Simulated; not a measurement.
C$_{3}$H$_{12}$AlOP, SMILES `C[O][Al-]([CH3])([CH3])[PH3+]`, 18 atoms. Charge 0, multiplicity 1. All runs use 4 threads of an Intel Xeon Platinum 8488C on a shared host. Correlated methods freeze the cores.

Give the basis size and wall time and peak host memory of each of these runs. RHF-MP2/def2-TZVPP energy; direct RPA on PBE orbitals/def2-TZVPP energy; RKS LC-ωPBE/def2-TZVPP energy; RKS PBE0-D4/def2-SVP energy; RKS BLYP-D4/def2-TZVPP energy; RKS PBE0-D4/def2-QZVPP energy; RKS PBE0-D4/def2-TZVP relaxation (23 steps); RKS ωB97M-V/def2-QZVPP energy; RKS ωB97M-V/def2-SVP energy; RKS ωB97X-V/def2-TZVPP energy; RHF-CCSD(T)/def2-SVP energy; RKS PBE0-D4/def2-TZVPP energy. (An estimate is asked.)

The calculation gave: Other jobs shared the machine, so times are rough.

| level | job | functions | wall time | peak host memory (GiB) |
| --- | --- | --- | --- | --- |
| RKS PBE0-D4/def2-SVP | energy | 152 | 1.7 s | 0.47 |
| RKS BLYP-D4/def2-TZVPP | energy | 376 | 2.8 s | 0.68 |
| RKS LC-ωPBE/def2-TZVPP | energy | 376 | 4.1 s | 1 |
| RKS PBE0-D4/def2-TZVPP | energy | 376 | 4.7 s | 1.4 |
| RKS ωB97M-V/def2-SVP | energy | 152 | 4.9 s | 0.63 |
| RHF-MP2/def2-TZVPP | energy | 376 | 7 s | 1.3 |
| direct RPA on PBE orbitals/def2-TZVPP | energy | 376 | 9.5 s | 1.4 |
| RKS ωB97X-V/def2-TZVPP | energy | 376 | 11 s | 1.7 |
| RHF-CCSD(T)/def2-SVP | energy | 152 | 15 s | 1.3 |
| RKS PBE0-D4/def2-QZVPP | energy | 728 | 17 s | 3.7 |
| RKS ωB97M-V/def2-QZVPP | energy | 728 | 30 s | 4.5 |
| RKS PBE0-D4/def2-TZVP | relaxation (23 steps) | 270 | 100 s | 1 |

LC-ωPBE has ω = 0.4 bohr⁻¹.
